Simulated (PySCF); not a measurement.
C$_{3}$H$_{7}$O$_{2}$, charge -1, singlet, geometry from GFN2-xTB (a state made from the parent by changing its charge) (in this run its highest filled SCF level lies above zero, so its values depend strongly on the basis, on diffuse functions most of all). Base run: DF-CAMB3LYP/3-21G run with PySCF.

PySCF was given this input:
```python
from pyscf import gto, scf, dft

mol = gto.Mole()
mol.atom = '''
    C     1.977736    0.377320    0.065767
    O     1.177883   -0.604949   -0.517433
    C    -0.195462   -0.214792   -0.665832
    C    -1.029956    0.046890    0.642368
    O    -2.293632    0.244987    0.406115
    H     1.893106    1.333914   -0.472780
    H     1.719518    0.553920    1.116502
    H     3.010689    0.022326    0.005997
    H    -0.662249   -1.044708   -1.200936
    H    -0.248754    0.683221   -1.301808
    H    -0.793921   -0.852562    1.318700
    H    -0.506309    0.927078    1.171055
'''
mol.basis = '3-21g'
mol.charge = -1
mol.spin = 0
mol.verbose = 4
mol.build()

mf = dft.RKS(mol)
mf.xc = 'camb3lyp'
mf = mf.density_fit(auxbasis='def2-universal-jkfit')
mf.kernel()
mf.analyze()
```

Variants of this job, named by their change:

| change | basis functions | E (Eh) | HOMO (eV) | HOMO-LUMO gap (eV) | core-seconds (rough) |
|---|---|---|---|---|---|
| base | 59 | -267.27867 | 0.88 | 7.94 | 10 |
| basis = LANL2DZ | 59 | [?] | [?] | [?] | 10 |
| basis = 6-31G | 59 | -268.70333 | 0.08 | 7.89 | 10 |
| basis = def2-SV(P) | 84 | -268.58043 | -0.12 | 6.89 | 10 |
| basis = 6-31G* | 84 | -268.78497 | 0.10 | 8.02 | 10 |
| basis = cc-pVDZ | 105 | [?] | [?] | [?] | 20 |
| basis = 6-31G** | 105 | -268.79425 | 0.09 | 8.03 | 10 |
| basis = 6-311G** | 132 | -268.88110 | -0.41 | 6.56 | 20 |
| basis = 6-311++G** | 159 | -268.91073 | -1.25 | 4.37 | 30 |
| basis = 6-311+G(2d,p) | 177 | -268.91634 | -1.21 | 5.09 | 30 |
| basis = aug-pcseg-1 | 178 | -268.79708 | -1.27 | 4.04 | 30 |
| basis = def2-TZVPP | 253 | -268.93544 | -0.93 | 6.86 | 40 |
| basis = def2-TZVPD | [?] | [?] | -1.25 | [?] | 40 |

Task: Complete the blanks.

Result: 
- basis = LANL2DZ, E (Eh): -268.76543
- basis = LANL2DZ, HOMO (eV): -0.22
- basis = LANL2DZ, HOMO-LUMO gap (eV): 8.36
- basis = cc-pVDZ, E (Eh): -268.80440
- basis = cc-pVDZ, HOMO (eV): -0.06
- basis = cc-pVDZ, HOMO-LUMO gap (eV): 6.96
- basis = def2-TZVPD, basis functions: 254
- basis = def2-TZVPD, E (Eh): -268.94093
- basis = def2-TZVPD, HOMO-LUMO gap (eV): 5.16

Totals compare only among sets that treat the same electrons; sets with core potentials leave the core out.
